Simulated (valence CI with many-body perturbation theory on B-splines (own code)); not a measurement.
## Rn²³⁺: calculated level list

Level of theory: configuration interaction combined with many-body perturbation theory (CI+MBPT): three valence electrons over a frozen Dirac-Fock core [Kr] 4d10 4f14, radial functions for each j: 11 s, 11 p, 9 d, 7 f, 5 g, 2 h, 1 i, with the one-electron correlation potential Σ1, the two-electron term Σ2, the three-electron term Σ3, Breit, model QED; selected CI, second order for the rest (own B-spline code, finite nucleus).

No measured levels were compared; by estimate levels hold to about 250 cm⁻¹ or 0.2 % of their energy and the worst to 1 %, as in measured heavy ions of charge 2 to 7. The list stops below the first excitations out of the core.

Levels 1 to 5 of 5, with energies above the lowest level, (5s^2 5p1/2) J=1/2. "Leading %" is the weight of the configuration and term that name the level; weights of strongly mixed levels are sums over their largest components and can fall short. In the jj column 3d3/2^4 stands for four electrons in 3d with j = 3/2.

```json
{"No.": "1", "Configuration": "5s2.5p", "Term": "2P°", "J": "1/2", "E (cm⁻¹)": "0", "Leading %": "100", "Leading jj": "5s^2 5p1/2 (100 %)", "g": "0.663"}
{"No.": "2", "Configuration": "5s2.5p", "Term": "2P°", "J": "3/2", "E (cm⁻¹)": "352630", "Leading %": "99", "Leading jj": "5s^2 5p3/2 (99 %)", "g": "1.332"}
{"No.": "3", "Configuration": "5s.5p2", "Term": "4P", "J": "1/2", "E (cm⁻¹)": "437260", "Leading %": "59", "Leading jj": "5s 5p1/2^2 (97 %)", "g": "2.218"}
{"No.": "4", "Configuration": "5s.5p2", "Term": "4P", "J": "3/2", "E (cm⁻¹)": "736020", "Leading %": "92", "Leading jj": "5s 5p1/2 5p3/2 (99 %)", "g": "1.663"}
{"No.": "5", "Configuration": "5s.5p2", "Term": "2D", "J": "5/2", "E (cm⁻¹)": "771430", "Leading %": "57", "Leading jj": "5s 5p1/2 5p3/2 (98 %)", "g": "1.368"}
```

The ionisation energy to 5s2 1S_0 of the next ion comes out as 662.48 eV (NIST: 680 ± 30 eV (theoretical)). All 5 levels together are meant to be complete up to 792960 cm⁻¹.

The calculation behind this took 88 s of wall time on one thread of Arm Neoverse V1. The host was shared with other jobs, which can slow a run.
